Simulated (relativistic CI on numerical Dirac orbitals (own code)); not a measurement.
Radial Dirac CI calculation of Rg94+.

Command:

```sh
python run_levels.py task.json out
```

Input:

```
atom Rg  Z=111  charge=94  electrons=17
nucleus A=282  rms_radius_fm=6.0522
hamiltonian dirac-coulomb  breit=on  qed=on  c_scale=10
orbitals kli  potential=per-configuration
slater_scale 1
correlation none
mixing on
grid step=0.03 r_max=2
scf mixing=0.4 start=thomas-fermi max_iterations=150 tolerance=2e-08 node_fill=0.05
configurations
  [Ne] 3s2 3p5
  [Ne] 3s2 3p4 3d
  [Ne] 3s 3p6
end
```

Output:

```
SCF 1: [Ne] 3s2 3p5
 iter      energy (Ha)   residual   last orbital (Ha)
    1    -27602.858569   5.09e+00   -508.02361
    2    -27652.320174   2.92e+00   -522.52422
    3    -27677.187706   3.05e-02   -542.89428
    4    -27677.190934   5.90e-03   -542.75970
    5    -27677.191218   1.27e-04   -542.69719
    6    -27677.191208   8.14e-06   -542.69979
    7    -27677.191208   8.21e-07   -542.69989
    8    -27677.191208   1.67e-09   -542.69990
SCF 2: [Ne] 3s2 3p4 3d
 iter      energy (Ha)   residual   last orbital (Ha)
    1    -27587.911399   5.09e+00   -501.57484
    2    -27637.933193   2.92e+00   -512.92512
    3    -27663.103244   3.03e-02   -529.35355
    4    -27663.107120   8.06e-03   -528.96556
    5    -27663.107215   3.70e-04   -528.80299
    6    -27663.107215   9.94e-06   -528.79742
    7    -27663.107215   6.78e-07   -528.79758
    8    -27663.107215   6.68e-09   -528.79756
SCF 3: [Ne] 3s 3p6
 iter      energy (Ha)   residual   last orbital (Ha)
    1    -27592.033029   5.07e+00   -508.02361
    2    -27641.389639   2.90e+00   -522.27477
    3    -27666.188115   3.19e-02   -542.23764
    4    -27666.191920   6.04e-03   -542.06815
    5    -27666.192237   1.36e-04   -542.00913
    6    -27666.192229   6.01e-06   -542.01186
    7    -27666.192228   1.05e-06   -542.01193
    8    -27666.192228   7.54e-10   -542.01195
orbital energies (Ha): 1s -5804.9692  2s -1317.4396  2p1/2 -1295.5892  2p3/2 -1293.3358  3s -552.2177  3p1/2 -543.3099  3p3/2 -542.6999
configuration averages (Ha): Dirac-Coulomb, Breit, QED
  3s2 3p5                     -27677.191208    0.476760   17.856103
  3s2 3p4 3d                  -27663.107215    0.471484   17.738529
  3s 3p6                      -27666.192228    0.479357   17.820157
levels: no., configuration, term, J, E (cm-1), weight
   1 3s2 3p5                2P*  3/2              0.0  1.00
   2 3s2 3p5                2P*  1/2         134881.8  1.00
   3 3s 3p6                 2S   1/2        2053701.1  0.75
   4 3s2 3p4 3d             4D   5/2        2664716.9  0.92
   5 3s2 3p4 3d             4D   3/2        2670393.5  0.92
   6 3s2 3p4 3d             4D   7/2        2677419.4  0.95
   7 3s2 3p4 3d             4D   1/2        2686221.2  0.95
   8 3s2 3p4 3d             4F   9/2        2855757.4  0.92
   9 3s2 3p4 3d             4F   7/2        2885548.9  0.78
  10 3s2 3p4 3d             2P   1/2        2892576.7  0.89
  11 3s2 3p4 3d             4F   5/2        2920187.5  0.95
  12 3s2 3p4 3d             4F   3/2        2923592.2  0.82
  13 3s2 3p4 3d             2P   3/2        2949521.9  0.65
  14 3s2 3p4 3d             4P   1/2        2968028.9  0.92
lowest total energy -27659.063201 Ha
end: converged
```

Against the reference input this run has: start potential thomas-fermi, speed of light × 10, grid step 0.03. The reference run ends at -33255.793935 Ha with Breit and QED terms. With a changed speed of light or nuclear radius the levels are not those of the real ion, and the QED model is not rescaled.

Run time about 0.035 s of CPU on one thread of Neoverse-V2 (shared host).
